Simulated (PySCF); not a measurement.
Isomers of C4H5F3OS, one GFN2-xTB conformer each. Single-point energies are computed at PBE0/pcSseg-1 (PySCF, gas phase, no added dispersion term), electronic only.

| SMILES | GFN2-xTB relative energy (kcal/mol) |
| --- | --- |
| CC(=S)O[C@H](F)C(F)F | 14.1 |
| CCSC(=O)C(F)(F)F | 10.3 |
| CCC(=S)OC(F)(F)F | 0.0 |
| CC(=S)OCC(F)(F)F | 6.1 |
| CSCC(=O)C(F)(F)F | 20.5 |

Conformers: `[CH3:1][C:2](=[S:3])[O:4][C@H:5]([F:6])[CH:7]([F:8])[F:9]` with C1–C2–O4–C5 177°, C2–O4–C5–F6 -154°, O4–C5–C7–F8 -179°; `[CH3:1][CH2:2][S:3][C:4](=[O:5])[C:6]([F:7])([F:8])[F:9]` with C1–C2–S3–C4 -82°, C2–S3–C4–O5 -1°; `[CH3:1][CH2:2][C:3](=[S:4])[O:5][C:6]([F:7])([F:8])[F:9]` with C1–C2–C3–S4 112°, C2–C3–O5–C6 177°; `[CH3:1][C:2](=[S:3])[O:4][CH2:5][C:6]([F:7])([F:8])[F:9]` with C1–C2–O4–C5 179°, C2–O4–C5–C6 174°; `[CH3:1][S:2][CH2:3][C:4](=[O:5])[C:6]([F:7])([F:8])[F:9]` with C1–S2–C3–C4 76°, S2–C3–C4–O5 -90°.

**Question.** What does PBE0/pcSseg-1 give for the same structures?

**Answer.** 
```tsv
SMILES	PBE0/pcSseg-1 E (Eh)	PBE0/pcSseg-1 (kcal/mol)	GFN2-xTB (kcal/mol)	point group
CCSC(=O)C(F)(F)F	-927.64094	0.0	10.3	C1
CC(=S)OCC(F)(F)F	-927.63594	3.1	6.1	C1
CCC(=S)OC(F)(F)F	-927.63389	4.4	0.0	C1
CSCC(=O)C(F)(F)F	-927.62440	10.4	20.5	C1
CC(=S)O[C@H](F)C(F)F	-927.61411	16.8	14.1	C1
```

GFN2-xTB puts CCC(=S)OC(F)(F)F lowest instead; measured from each level's own lowest isomer, the values differ by up to 10.3 kcal/mol (CCSC(=O)C(F)(F)F: 10.3 against 0.0). As drawn, the lowest has a C=O bond, which the highest lacks; the highest has a C=S bond, which the lowest lacks. Neighbours under 2.5 kcal/mol apart (CC(=S)OCC(F)(F)F and CCC(=S)OC(F)(F)F) can change places with a better method, another conformer or zero-point energy.

**Question.** Which frontier levels, dipoles and rotational constants go with these structures?

**Answer.** 
```csv
SMILES,"HOMO (eV, PBE0/pcSseg-1)",LUMO (eV),dipole (D),"A, B, C (MHz)"
CCSC(=O)C(F)(F)F,-8.06,-1.65,3.10,"2760, 833.5, 765.2"
CC(=S)OCC(F)(F)F,-6.98,-1.70,1.36,"2737, 696.2, 619.1"
CCC(=S)OC(F)(F)F,-7.17,-2.23,2.97,"2021, 1048, 819.2"
CSCC(=O)C(F)(F)F,-7.28,-1.61,3.19,"2415, 976.2, 891.3"
CC(=S)O[C@H](F)C(F)F,-7.25,-2.04,2.62,"2145, 854.3, 764.8"
```

Timing: 5 timed runs behind this (PBE0/pcSseg-1 NMR shielding; inputs of 14 atoms) needed 23 to 28 s of wall time each (median 26 s), on one thread of Arm Neoverse V1 or Arm Neoverse V2 (where recorded). Some hosts were shared, so the times are rough.
